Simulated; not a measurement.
Program: an electronic-structure code. Geometries: PBE0-D4/def2-TZVP. ΔE: electronic, gas phase. CCSD(T)/CBS is the MP2 limit (def2-TZVPP, def2-QZVPP) plus CCSD(T) − MP2 in def2-TZVPP, frozen cores. Functionals use def2-TZVPP. B3LYP here is the variant with VWN-RPA as its local correlation; programs differ in this. For Br outer-core shells are correlated without core-valence functions, which leaves a few kJ/mol of doubt a bond. Scalar relativity is left out up to krypton.

Consider the formal exchange of groups at the Si–Cl bond: `Cl[Si]1(Cl)CC1` + `FC(F)Br` → `Cl[Si]1(Br)CC1` + `FC(F)Cl`.

Q: Is it downhill or uphill in electronic energy at CCSD(T)/CBS, and by how much? (Estimate.)

A: Computed: Nearly level: ΔE = -1.8 kJ/mol.

Q: What do these levels give: r2SCAN-D4, PBE0-D4, ωB97X-V, ωB97M-V, B2PLYP, r2SCAN, PBE0, B3LYP, MP2/def2-TZVPP, MP2/def2-QZVPP, SCS-MP2/def2-QZVPP, HF/CBS(def2)? (An estimate is asked.)

A: The calculation gave: r2SCAN-D4 1.0, PBE0-D4 -1.8, ωB97X-V -0.5, ωB97M-V -0.1, B2PLYP 1.3, r2SCAN 1.0, PBE0 -1.5, B3LYP 2.6, MP2/def2-TZVPP -0.6, MP2/def2-QZVPP -1.6, SCS-MP2/def2-QZVPP -0.5, HF/CBS(def2) -2.0 kJ/mol.

Largest T1 diagnostic among the species: 0.011.

Wall times of runs on species here (5 to 9 atoms): PBE0-D4/def2-TZVPP single point (4 runs), 1.3 to 4.1 s each; CCSD(T)/def2-TZVPP single point (4 runs), 12 s to 3.3 min each. They ran on 2 to 4 threads of Arm Neoverse V1 (where recorded). Some hosts were shared, and the program was a development build.
